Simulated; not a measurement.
Values are calculated unless marked as measured or tabulated.
All-electron atom: Md2.75+ in [Rn] 5f11.25 7s1 (fractional occupations, a model configuration). Code: a radial shooting solver on a logarithmic mesh with Libxc functionals. Model: Dirac Kohn-Sham, PBE, spin-unpolarised, spherical densities, point nucleus; open shells are shared between the two j in proportion to 2j + 1.

Spin-orbit splittings of the eigenvalues, e(l+1/2) - e(l-1/2), with zeta = 2 splitting/(2l+1) and mean radii in bohr:

shell   occ.  splitting (eV)  zeta (eV)  <r> j=l-1/2  <r> j=l+1/2
2p         6            6170       4113      0.03875      0.05031
3p         6            1456      971.0       0.1188       0.1395
3d        10           276.9      110.8       0.1196       0.1255
4p         6           397.2      264.8       0.2712       0.3103
4d        10           69.92      27.97       0.3037       0.3148
4f        14           19.54      5.583       0.2970       0.3023
5p         6           103.9      69.27       0.5721       0.6537
5d        10           15.35      6.138       0.7118       0.7392
5f     11.25           2.351     0.6717       0.9988        1.027
6p         6           17.35      11.57        1.330        1.574

The run behind this took 0.31 s (wall time) on one thread (processor not recorded).
